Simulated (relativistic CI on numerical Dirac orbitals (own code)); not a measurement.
## Sensitivity of the levels of Np XXIII to α

Computed by Dirac-Coulomb-Breit CI, separate exchange-only KLI orbitals for each configuration, derivatives by finite differences, unscaled Slater integrals, QED left out (own radial code, finite nucleus).

CI space (outside the closed core [Kr] 4d10 4f14): 5s2 5p6 5d3, 5s2 5p6 5d2 5f, 5s2 5p5 5d4, 5s2 5p6 5d 5f2, 5s2 5p6 5d2 6s, 5s 5p6 5d4, 5s2 5p6 5d2 6p, 5s2 5p6 5d 6s2. Levels of other configurations are missing.

With x = (α/α₀)² − 1 an excitation energy changes as ω = ω₀ + qx; K = 2q/ω₀ is the relative enhancement. Terms are leading LS components, so labels can repeat.

Lowest level 5s2 5p6 5d3 4F_3/2.

```tsv
Level	ω₀ (cm⁻¹)	q (cm⁻¹)	K
5s2 5p6 5d3 4F_5/2	74707	89060	2.38
5s2 5p6 5d3 4P_3/2	86052	86100	2
5s2 5p6 5d3 2G_7/2	94526	92320	1.95
5s2 5p6 5d3 4P_1/2	95556	87830	1.84
5s2 5p6 5d3 2G_9/2	97302	88520	1.82
5s2 5p6 5d3 4P_5/2	135149	99150	1.47
5s2 5p6 5d3 4F_7/2	167687	175500	2.09
5s2 5p6 5d3 4F_9/2	176895	179200	2.03
5s2 5p6 5d3 4P_3/2	182857	177800	1.94
5s2 5p6 5d3 2P_1/2	188338	178100	1.89
5s2 5p6 5d3 2D_5/2	193329	171100	1.77
5s2 5p6 5d3 2H_11/2	197061	178000	1.81
5s2 5p6 5d3 2D_5/2	206891	181800	1.76
5s2 5p6 5d3 2F_7/2	211177	176500	1.67
5s2 5p6 5d3 2D_3/2	242118	187200	1.55
5s2 5p6 5d3 2G_9/2	267884	267600	2
5s2 5p6 5d3 2D_3/2	292162	260000	1.78
5s2 5p6 5d3 2D_5/2	310945	262700	1.69
5s2 5p5 5d4 4P°_3/2	816149	46570	0.114
5s2 5p5 5d4 6D°_5/2	873039	136800	0.313
5s2 5p5 5d4 6D°_7/2	890144	145900	0.328
5s2 5p5 5d4 4P°_1/2	892049	138000	0.309
5s2 5p5 5d4 4F°_9/2	895017	139500	0.312
```

At this charge energies of transitions that change n are usually good to better than 1 %, and those within a shell (Δn = 0) to a few per cent. Terms inside the open d or f shell come out too wide with unscaled integrals, by 10 to 20 % near the neutral atom and by less at high charge.
